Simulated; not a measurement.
All-electron atom: the erbium ion Er3+ in [Xe] 4f10.75 6p0.25 (fractional occupations, a model configuration).

Calculated with a radial shooting solver on a logarithmic mesh with Libxc functionals: scalar-relativistic Kohn-Sham, PBE, spin-polarised, spherical densities, point nucleus; open shells are filled with parallel spins first (spin-orbit coupling, left out, can overturn this in heavy ions).

Energy parts (Ry):
total: -26169.2841
kinetic: 28376.5873
electron-nucleus: -64059.9598
Hartree: 10067.1292
exchange-correlation: -553.0407

Orbitals (lengths in bohr, moments of r in powers of bohr; r(max) is where P^2 peaks):
orbital  occ.  eigenvalue (Ry)   r(max)
1s up       1        -4219.759  0.01286
1s down     1        -4219.759  0.01286
2s up       1        -711.1206  0.07323
2s down     1        -711.1179  0.07323
2p up       3        -629.2004  0.05956
2p down     3        -629.1983  0.05956
3s up       1        -161.5112   0.2072
3s down     1        -161.4036   0.2071
3p up       3        -136.5972   0.2039
3p down     3        -136.4898   0.2039
3d up       5        -105.4200   0.1664
3d down     5        -105.3381   0.1664
4s up       1        -34.11753   0.4737
4s down     1        -33.89199   0.4736
4p up       3        -25.91264   0.4951
4p down     3        -25.69087   0.4951
4d up       5        -14.92524   0.5111
4d down     5        -14.70748   0.5111
5s up       1         -6.23032    1.098
5s down     1         -6.12632    1.103
5p up       3         -4.24220    1.244
5p down     3         -4.16539    1.252
4f up       7         -2.90421   0.5041
4f down  3.75         -2.70737   0.5054
6p up    0.25         -1.38798    3.232

The highest occupied level is 6p up at -18.884 eV. Summed over all electrons, <r^2> = 35.96 bohr^2, which gives a Langevin (diamagnetic) susceptibility term of -28.5 x 10^-6 cm^3/mol. Spin moment in Bohr magnetons: 3.5. The density falls to 0.001 e/bohr^3 at r = 3.40 bohr.

The run behind this took 0.39 s on one thread (processor not recorded).
